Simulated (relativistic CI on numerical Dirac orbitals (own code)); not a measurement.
Method of calculation: Dirac-Coulomb-Breit CI, KLI orbitals optimised for each configuration, model QED (radiative potential, 1s self-energy scaled to tabulated hydrogen-like ionisation energies up to Z = 110 and extrapolated), unscaled Slater integrals (own radial code, finite nucleus).

Configurations in the expansion (outside the closed core [Kr] 4d10): 4f¹⁴5s²5p⁶5d⁷, 4f¹⁴5s²5p⁶5d⁶5f, 4f¹⁴5s²5p⁵5d⁸, 4f¹⁴5s²5p⁶5d⁶5g, 4f¹⁴5s²5p⁶5d⁶6s, 4f¹⁴5s²5p⁵5d⁷5f, 4f¹⁴5s5p⁶5d⁸, 4f¹⁴5s²5p⁶5d⁵5f6s, 4f¹⁴5s²5p⁶5d⁶6p, 4f¹⁴5s²5p⁵5d⁷5g, 4f¹⁴5s5p⁶5d⁷5f, 4f¹⁴5s²5p⁶5d⁵6s6p, 4f¹⁴5s²5p⁵5d⁷6s, 4f¹³5s²5p⁶5d⁸, 4f¹⁴5s²5p⁶5d⁵6s², 4f¹⁴5s²5p⁶5d⁴5f6s², 4f¹⁴5s²5p⁶5d⁴5g6s², 4f¹⁴5s²5p⁵5d⁵5f6s², 4f¹⁴5p⁶5d⁹, 4f¹⁴5p⁵5d¹⁰, 4f¹⁴5p⁵5d⁹5f. Double excitations out of closed p, d and f shells are left out; levels of such configurations are missing from the list, as are those of other unlisted configurations, and high levels can miss mixing partners. These lack a partner that the ground configuration has and come out too high: 4f¹⁴5s²5p⁵5d⁷5g, 4f¹⁴5s²5p⁵5d⁷6s, 4f¹³5s²5p⁶5d⁸.

At this charge energies of transitions that change n are usually good to better than 1 %, and those within a shell (Δn = 0) to a few per cent.

Outline of the computed level scheme of Ts XLIII. Lowest level of each configuration: 4f¹⁴5s²5p⁶5d⁷ ⁴F9/2 at 0.000 eV; 4f¹⁴5s²5p⁶5d⁶5f ⁴G°9/2 at 226.110 eV; 4f¹⁴5s²5p⁵5d⁸ ⁴G°11/2 at 236.095 eV.

Some strong electric-dipole decays among the lowest 45 levels: 4f¹⁴5s²5p⁵5d⁸ ⁴D°7/2 → 4f¹⁴5s²5p⁶5d⁷ ⁴F9/2 (5.4e+11 s⁻¹); 4f¹⁴5s²5p⁵5d⁸ ⁴F°9/2 → 4f¹⁴5s²5p⁶5d⁷ ⁴F9/2 (9.5e+09 s⁻¹); 4f¹⁴5s²5p⁵5d⁸ ⁴D°7/2 → 4f¹⁴5s²5p⁶5d⁷ ⁴F9/2 (6.8e+09 s⁻¹); 4f¹⁴5s²5p⁵5d⁸ ⁴G°11/2 → 4f¹⁴5s²5p⁶5d⁷ ⁴F9/2 (4.9e+09 s⁻¹); 4f¹⁴5s²5p⁵5d⁸ ²F°7/2 → 4f¹⁴5s²5p⁶5d⁷ ⁴F9/2 (4.8e+09 s⁻¹); 4f¹⁴5s²5p⁵5d⁸ ⁴F°9/2 → 4f¹⁴5s²5p⁶5d⁷ ⁴F7/2 (3.5e+09 s⁻¹).

LS names give the leading component of a level, which can be under half, so a name can repeat, a term be missing and a line seem to break the LS rules.

Timing: the calculation behind this took 8.1 s of wall time on one thread of AMD EPYC 9R45 (Zen 5). The host was shared with other jobs.
